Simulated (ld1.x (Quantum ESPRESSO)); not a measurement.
## PBE TM dataset for Fr (Z = 87), scalar-relativistic all-electron reference.

ld1.x (Quantum ESPRESSO) 7.5 input, shortened:

```
&input
   title='Fr', zed=87., rel=1, dft='PBE', iswitch=3,
   config='[Rn] 6d0 7s0.5 7p0.5'
 /
 &inputp
   pseudotype=2, tm=.true., lloc=2,
   nlcc=.true., rcore=3.20
 /
3
7S  1  0   0.50   0.00  3.10  3.10  0.0
7P  2  1   0.50   0.00  3.60  3.60  0.0
6D  3  2   0.00   0.00  4.20  4.20  0.0
 &test
   configts(1)='6d0 7s0.5 7p0.5'
 /
```

All-electron outer shells of the reference configuration (PBE, scalar-relativistic, ld1.x):

```csv
shell,level (eV),outermost node (bohr),outermost maximum (bohr)
6s,-29.22,0.88,1.58
6p,-12.95,1.01,1.93
7s,-2.58,2.12,4.47
7p,-0.97,2.79,7.09
6d,-0.64,1.28,4.04
```

What the tests gave:

```
Cutoffs needed      : 8 Ry and 25 Ry (the cutoffs (Ry, on a coarse ladder) from which the occupation-weighted sum of valence levels, in a spherical-Bessel basis at the reference potential, stays within 10 and 1 mRy of its value at 400 Ry)
Ghost test          : ghost states, extra bound levels that the all-electron valence spectrum of the same l lacks: p at -46.9 eV, s at -3.2 eV; a true bound ghost makes a file unfit for plane-wave use (spherical-Bessel basis up to 400 Ry, 20 bohr box)
Configuration tests : 2 of 5 tests not solved or not reliable; not counted: 6d0 7s1 7p0 (solver errors, printed error -1.9 eV); 6d0.5 7s0.5 7p0 (pseudo-atom not self-consistent, printed error -357 meV)
```

Generation and tests took about 2 s on one core of a shared server CPU.
